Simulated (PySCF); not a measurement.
Ti(III): tetrahedral complexes compared

All values are computed with PySCF: state-averaged CASSCF of the d shell with SC-NEVPT2, spin-free X2C, triple-zeta basis on the metal and double-zeta on the ligands, mean-field spin-orbit coupling; model geometries with bond lengths from ionic radii.

| complex | point group | M–L / Å | L–M–L / ° | solvent |
| --- | --- | --- | --- | --- |
| [TiBr4]- | Td | 2.41 | 109 | none |
| [TiF4]- | Td | 1.85 | 109 | water |
| [Ti(CN)4]- | Td | 1.95 | 109 | water |
| [TiCl4]- | Td | 2.26 | 109 | water |

**Question.** Rank by 10Dq at CASSCF level, lowest first.
A. [TiBr4]-
B. [Ti(CN)4]-
C. [TiF4]-
D. [TiCl4]-

**Answer.** A (5075 cm⁻¹), D (5881 cm⁻¹), C (8219 cm⁻¹), B (11107 cm⁻¹).

**Question.** Rank by the spin-orbit constant ζ, lowest first.
A. [TiBr4]-
B. [Ti(CN)4]-
C. [TiF4]-
D. [TiCl4]-

**Answer.** A (64 cm⁻¹), B (91 cm⁻¹), D (111 cm⁻¹), C (124 cm⁻¹).

**Question.** What are the ground states and moments?

**Answer.** 
```csv
complex,shell,ground state (NEVPT2),total orbital splitting (CASSCF fit) / cm⁻¹,μeff(300 K) / μB
[TiBr4]-,d1,2E,5075,1.78
[TiF4]-,d1,2E,8219,1.75
[Ti(CN)4]-,d1,2E,11107,1.75
[TiCl4]-,d1,2E,5881,1.76
```

In [Ti(CN)4]- the metal orbitals mix much with the ligands', for which an active space of the metal shell alone is small.

The tetrahedral shape is imposed. Real complexes may take another, with another ground state.

Cost: 4 timed runs behind this (inputs of 5 to 9 atoms) took 4.7 to 34 s of wall time each, on one thread of Arm Neoverse V1 or Intel Xeon Platinum 8488C. The hosts were shared, so the times are rough.
